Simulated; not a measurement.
Input: A basis named .json is the Basis Set Exchange file of that set.

Input:
```yaml
crystal:
  periodic: [false, false, false]
  atoms:
    - {symbol: Ag, position_ang: [-0.00000000, -0.00000000, -0.31682699]}
    - {symbol: F, position_ang: [0.00000000, 0.00000000, 1.65454095]}
basis:
  gaussian:
    orbitals: def2-TZVPPD.json
total_charge: 1
magnetization: {spin_polarized: true, initial_magnetization: 1}
correlation: {method: ccsd_t, electrons: outside_noble_gas}
```

Q: What final total energy does it print?

A: -245.84092 Eh (CCSD(T)/def2-TZVPPD). The basis has 96 functions. The reference for this AgF⁺ doublet is an unrestricted Hartree–Fock saddle point (−245.26231 Eh; T1 diagnostic 0.036), taken because it gives the lower coupled-cluster energy. The stable Hartree–Fock minimum (−245.26827 Eh) gives −245.83719 Eh at CCSD(T).
